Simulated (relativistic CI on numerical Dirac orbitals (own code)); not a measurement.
## Electric-dipole lines of Fm⁶²⁺

These numbers are calculated, not measured: Dirac-Coulomb-Breit CI, separate exchange-only KLI orbitals for each configuration, model QED, unscaled Slater integrals (own radial code, finite nucleus).

Configuration list (outside the closed core [Ar] 3d10): 4s²4p⁶4d², 4s²4p⁶4d4f, 4s²4p⁵4d³, 4s²4p⁵4d²4f, 4s4p⁶4d³, 4s4p⁶4d²4f, 4s²4p⁶4f5s, 4s²4p⁶4d5s, 4s²4p⁶4d5p, 4s²4p⁶4d5d, 4s²4p⁵4d²5s, 4s²4p⁶4d5f, 4s²4p⁶4d5g, 4s²4p⁶5s5p, 4s4p⁶4d²5s, 4s²4p⁶4d6s, 4s²4p⁶4d6d, 4s²4p⁶4d6g, 4s²4p⁶4f², 4s²4p⁵4f³, 4s4p⁶4f³, 4p⁶4d⁴, 4p⁵4d⁵, 4p⁵4d⁴4f, 4s²4p⁶4f5p, 4s²4p⁵4f²5p, 4s4p⁶4f²5p, 4s²4p⁶5s², 4s²4p⁵4f5s², 4s4p⁶4f5s², 4s²4p⁶5p², 4s²4p⁵4f5p², 4s4p⁶4f5p², 4p⁶4d³5s, 4p⁵4d⁴5s, 4p⁵4d³4f5s, 4s4p⁶4d5s², 4s4p⁵4d4f5s², 4p⁶4d4f5s². Double excitations out of closed p, d and f shells are left out; levels of such configurations are missing from the list, as are those of other unlisted configurations, and high levels can miss mixing partners. These lack a partner that the ground configuration has and come out too high: 4s²4p⁵4d²5s, 4s4p⁶4d²5s.

| λ vac (nm) | Lower | Upper | A (s⁻¹) | log gf | S velocity/length |
| --- | --- | --- | --- | --- | --- |
| 1.5926 | 4s²4p⁶4d² ³F2 [1] | 4s²4p⁵4d³ ³D°1 [225] | 2.07e+13 | 0.37 | 0.88 |
| 1.6115 | 4s²4p⁶4d² ¹G4 [6] | 4s²4p⁵4d³ ¹F°3 [371] | 1.43e+13 | 0.59 | 0.91 |
| 1.6138 | 4s²4p⁶4d² ³P1 [5] | 4s²4p⁵4d³ ³D°2 [368] | 1.38e+13 | 0.43 | 0.87 |
| 1.6149 | 4s²4p⁶4d² ¹G4 [6] | 4s²4p⁵4d³ ¹G°4 [366] | 1.98e+13 | 0.84 | 0.85 |
| 1.6220 | 4s²4p⁶4d² ³F3 [3] | 4s²4p⁵4d³ ³D°2 [345] | 1.21e+13 | 0.38 | 0.91 |
| 1.6531 | 4s²4p⁶4d² ³F2 [1] | 4s²4p⁵4d³ ³F°2 [168] | 1.27e+13 | 0.41 | 0.89 |
| 2.8445 | 4s²4p⁶4d² ³F2 [1] | 4s²4p⁶4d4f ³G°3 [43] | 6.66e+12 | 0.75 | 0.88 |
| 2.8937 | 4s²4p⁶4d² ³F3 [3] | 4s²4p⁶4d4f ³F°3 [82] | 2.93e+12 | 0.41 | 0.84 |
| 2.8992 | 4s²4p⁶4d² ³F3 [3] | 4s²4p⁶4d4f ³G°4 [81] | 2.98e+12 | 0.53 | 0.89 |
| 2.9034 | 4s²4p⁶4d² ³P0 [2] | 4s²4p⁶4d4f ³D°1 [47] | 4.70e+12 | 0.25 | 0.87 |
| 2.9114 | 4s²4p⁶4d² ³P2 [4] | 4s²4p⁶4d4f ³D°2 [84] | 3.39e+12 | 0.33 | 0.85 |
| 2.9357 | 4s²4p⁶4d² ³P2 [4] | 4s²4p⁶4d4f ³F°3 [82] | 2.57e+12 | 0.37 | 0.86 |
| 2.9592 | 4s²4p⁶4d² ¹G4 [6] | 4s²4p⁶4d4f ³G°4 [81] | 2.49e+12 | 0.47 | 0.80 |
| 2.9605 | 4s²4p⁶4d² ¹G4 [6] | 4s²4p⁶4d4f ³G°5 [80] | 3.60e+12 | 0.72 | 0.92 |
| 2.9818 | 4s²4p⁶4d² ³F2 [1] | 4s²4p⁶4d4f ³F°2 [37] | 3.78e+12 | 0.40 | 0.85 |
| 3.1240 | 4s²4p⁶4d² ³F4 [7] | 4s²4p⁵4d³ ³D°3 [100] | 2.99e+12 | 0.49 | 0.81 |
| 3.1380 | 4s²4p⁶4d² ¹G4 [6] | 4s²4p⁵4d³ ¹F°3 [77] | 3.26e+12 | 0.53 | 0.85 |
| 3.1672 | 4s²4p⁶4d² ³F4 [7] | 4s²4p⁵4d³ ³F°4 [98] | 3.87e+12 | 0.72 | 0.77 |
| 3.2439 | 4s²4p⁶4d² ¹G4 [6] | 4s²4p⁵4d³ ³F°4 [74] | 1.81e+12 | 0.41 | 0.70 |
| 3.3480 | 4s²4p⁶4d² ³F4 [7] | 4s²4p⁶4d4f ³G°5 [95] | 2.18e+12 | 0.61 | 0.89 |

Terms are leading LS components. Brackets give the number of a level in order of energy, since labels repeat. The list gives strong lines, with weight on those to low levels, among the lowest 400 of 7480 levels, so that lines to higher ones, which can be the strongest, are missing. Levels whose partners in the same complex of configurations lie outside the list can be far off, and so can their lines. Rates are taken at the computed energies, electric ones in the length gauge. A velocity-to-length ratio far from 1 marks an uncertain rate.

At this charge energies of transitions that change n are usually good to better than 1 %, and those within a shell (Δn = 0) to a few per cent.

LS names give the leading component of a level, which can be under half, so a name can repeat, a term be missing and a line seem to break the LS rules.

The calculation behind this took 13 s of wall time on one thread of Arm Neoverse V2. The host was shared with other jobs, which can slow a run.
